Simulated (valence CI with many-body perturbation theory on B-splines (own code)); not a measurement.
# E1 line list for Ac7+

Level of theory: valence CI with perturbative core correlation (CI+MBPT): four valence electrons over a frozen Dirac-Fock core [Xe] 4f14 5d10, a basis of 11 s, 11 p, 10 d, 8 f, 5 g, 2 h functions for each j, with the one-electron correlation potential Σ1, the two-electron term Σ2, the three-electron term Σ3, Breit, model QED; selected CI, second order for the rest, scaled by the run's own slope (own B-spline code, finite nucleus).

No measured levels were compared; by estimate levels hold to about 250 cm⁻¹ or 0.2 % of their energy and the worst to 1 %, as in measured heavy ions of charge 2 to 7; those with d or f electrons hold less well. Among the levels kept, up to 270 cm⁻¹ of a level comes from second order outside the variational space, and about a tenth of that is noise between levels of different J, which matters for small intervals. The list stops below the first excitations out of the core.

Lines 51 to 100 of 538 in falling wavelength, among levels below 416830 cm⁻¹, chosen from the strongest by gf and those to the six lowest levels. Wavelengths and rates use the calculated energies, so an error of 500 cm⁻¹ moves a line at 172.2 nm by 0.86 % and its rate by three times that or more. Electric multipoles are in the length gauge, E1 and E2 with the static RPA response of the core. Weak lines are less certain than strong ones. Lines between different terms over intervals too small for the method are left out, as are lines whose strength nearly cancels. Where a level lies close to another of its J and parity, the split of strength between their lines is uncertain. The highest levels of a list are the least certain.

Levels are named by their leading jj configuration (3d3/2^4 stands for four electrons in 3d with j = 3/2), which in mixed levels can hold well under half, so a name can repeat and another be missing. Letters in brackets count levels of one name in rising energy.

```
λ vac (nm)                       Upper                   Lower   A (s⁻¹)  log gf  Branch %
     172.2      (6s^2 6p1/2 6d3/2) J=2  (5f5/2 6s^2 6p1/2) J=2  1.79e+07   -1.40       2.3
     169.2      (6s^2 6p1/2 7p1/2) J=0     (6s^2 6p1/2 7s) J=1  8.12e+08   -0.46      16.5
     168.9      (6s 6p1/2^2 6p3/2) J=2      (6s^2 6p3/2^2) J=2  1.18e+06   -2.60       0.2
     168.1      (6s^2 6p3/2 6d3/2) J=2  (5f7/2 6s^2 6p3/2) J=2  1.77e+06   -2.43       0.0
     165.0      (5f5/2 5f7/2 6s^2) J=2  (6s^2 6p3/2 6d3/2) J=3  1.81e+06   -2.43       0.3
     162.5         (6s^2 6p1/2 7s) J=1  (5f5/2 6s^2 6p3/2) J=1  2.66e+06   -2.50       0.0
     159.4      (5f5/2 6s 6p1/2^2) J=3  (5f7/2 6s^2 6p3/2) J=4  6.77e+06   -1.74       0.6
     157.3      (6s 6p1/2^2 6p3/2) J=1      (6s^2 6p3/2^2) J=0  5.76e+05   -3.19       0.0
     155.4      (5f5/2 6s 6p1/2^2) J=2  (5f5/2 6s^2 6p3/2) J=3  8.87e+06   -1.79       0.8
     153.8      (6s 6p1/2^2 6d3/2) J=1     (6s^2 6p1/2 7s) J=1  1.39e+07   -1.83       0.5
     153.7  (6s 6p1/2 6p3/2^2) J=2 [a]  (5f5/2 6s^2 6p1/2) J=3  5.57e+06   -2.01       5.8
     153.4         (6s^2 6p1/2 7s) J=1  (5f5/2 6s^2 6p3/2) J=2  4.19e+06   -2.35       0.0
     151.7      (6s 6p1/2 6p3/2^2) J=3  (5f7/2 6s^2 6p1/2) J=4  1.07e+08   -0.59      14.0
     151.2      (6s 6p1/2^2 6d3/2) J=1     (6s^2 6p1/2 7s) J=0  5.53e+06   -2.25       0.2
     150.7      (5f7/2 6s 6p1/2^2) J=3  (5f5/2 6s^2 6p3/2) J=4  1.15e+07   -1.56       0.1
     149.3      (6s 6p1/2^2 6d3/2) J=2     (6s^2 6p1/2 7s) J=1  2.89e+06   -2.32       0.1
     149.0      (6s 6p1/2 6p3/2^2) J=3  (5f5/2 6s^2 6p1/2) J=2  1.36e+06   -2.50       0.2
     147.9      (5f7/2 6s 6p1/2^2) J=4  (5f7/2 6s^2 6p3/2) J=4  1.02e+06   -2.52       0.1
     147.7      (6s^2 6p1/2 6d3/2) J=2  (5f5/2 6s^2 6p1/2) J=3  2.82e+08   -0.34      36.9
     147.4      (6s^2 6p3/2 6d3/2) J=3  (5f5/2 6s^2 6p3/2) J=4  1.99e+07   -1.34       0.1
     146.4      (6s 6p1/2 6p3/2^2) J=3  (5f7/2 6s^2 6p1/2) J=3  3.43e+06   -2.11       0.4
     145.1      (6s^2 6p3/2 6d5/2) J=2  (5f7/2 6s^2 6p3/2) J=3  1.61e+08   -0.60      16.0
     144.8      (6s^2 6p1/2 7p3/2) J=1  (6s^2 6p3/2 6d3/2) J=1  7.42e+06   -2.16       0.1
     144.5      (6s^2 6p1/2 7p3/2) J=2  (6s^2 6p3/2 6d3/2) J=3  4.11e+07   -1.19       0.7
     143.8      (6s^2 6p1/2 7p3/2) J=2  (6s^2 6p3/2 6d3/2) J=1  1.73e+07   -1.57       0.3
     142.6      (6s^2 6p3/2 6d5/2) J=2  (5f5/2 6s^2 6p3/2) J=2  9.39e+06   -1.84       0.9
     141.5      (6s^2 6p1/2 7p3/2) J=2  (5f7/2 6s 6p1/2^2) J=3  2.30e+07   -1.46       0.4
     141.5      (6s^2 6p3/2 6d3/2) J=2  (5f5/2 6s^2 6p3/2) J=1  4.99e+06   -2.13       0.0
     141.1      (6s 6p1/2^2 6d5/2) J=3  (5f7/2 6s 6p1/2^2) J=3  3.01e+06   -2.20       0.0
     138.6      (6s 6p1/2^2 6d5/2) J=3  (6s^2 6p3/2 6d5/2) J=4  5.05e+06   -1.99       0.0
     138.3      (5f5/2 5f7/2 6s^2) J=2     (6s^2 6p1/2 7s) J=1  1.47e+08   -0.68      26.6
     137.4      (6s 6p1/2^2 6d5/2) J=2  (6s^2 6p3/2 6d3/2) J=3  4.03e+07   -1.24       0.5
     137.3      (6s 6p1/2^2 6d3/2) J=2  (5f5/2 6s 6p1/2^2) J=3  3.96e+08   -0.25      15.5
     137.1      (6s^2 6p3/2 6d5/2) J=4  (5f7/2 6s^2 6p3/2) J=3  2.76e+06   -2.16       0.6
     137.1      (6s^2 6p3/2 6d3/2) J=1  (5f5/2 6s^2 6p3/2) J=1  7.52e+07   -1.20       0.2
     136.8      (6s 6p1/2^2 6d5/2) J=2  (6s^2 6p3/2 6d3/2) J=1  1.01e+07   -1.85       0.1
     136.8      (6s^2 6p3/2 6d3/2) J=2  (5f7/2 6s^2 6p3/2) J=3  1.40e+07   -1.71       0.0
     136.6      (6s 6p1/2^2 6d3/2) J=1  (5f5/2 6s 6p1/2^2) J=2  5.22e+08   -0.36      17.4
     134.7      (6s 6p1/2^2 6d5/2) J=2  (5f7/2 6s 6p1/2^2) J=3  1.68e+08   -0.64       2.0
     134.7      (5f7/2 6s 6p1/2^2) J=3  (5f7/2 6s^2 6p3/2) J=3  1.74e+07   -1.48       0.1
     134.5      (6s^2 6p3/2 6d3/2) J=2  (5f5/2 6s^2 6p3/2) J=2  6.21e+07   -1.07       0.1
     134.4      (6s^2 6p3/2 6d5/2) J=4  (5f7/2 6s^2 6p3/2) J=5  3.79e+08   -0.03      86.0
     133.1      (6s 6p1/2^2 6d3/2) J=2  (5f5/2 6s 6p1/2^2) J=2  4.78e+07   -1.20       1.9
     132.9      (6s^2 6p3/2 6d3/2) J=0  (5f5/2 6s^2 6p3/2) J=1  3.11e+08   -1.08       0.8
     132.5      (5f7/2 6s 6p1/2^2) J=3  (5f5/2 6s^2 6p3/2) J=2  3.51e+06   -2.19       0.0
     132.5      (5f5/2 5f7/2 6s^2) J=1     (6s^2 6p1/2 7s) J=1  8.48e+07   -1.17       8.2
     132.4          (5f5/2^2 6s^2) J=0     (6s^2 6p1/2 7s) J=1  4.38e+07   -1.94      11.1
     132.1      (6s^2 6p3/2 6d3/2) J=3  (5f7/2 6s^2 6p3/2) J=3  6.68e+06   -1.91       0.0
     130.6      (6s^2 6p3/2 6d3/2) J=1  (5f5/2 6s^2 6p3/2) J=2  2.12e+08   -0.79       0.5
     130.5      (5f5/2 5f7/2 6s^2) J=1     (6s^2 6p1/2 7s) J=0  1.97e+08   -0.82      18.9
```

Problem. How does gf follow from A for the line at 149.3 nm?

Solution. gf = 1.4992 × (2J+1)_upper × A / σ², with σ = 66972 cm⁻¹ and 2J+1 = 5: gf = 0.00483.

Time and hardware: the calculation behind this needed 5.6 min on one thread of Intel Xeon at 2.3 GHz. The host was shared with other jobs, which can slow a run.
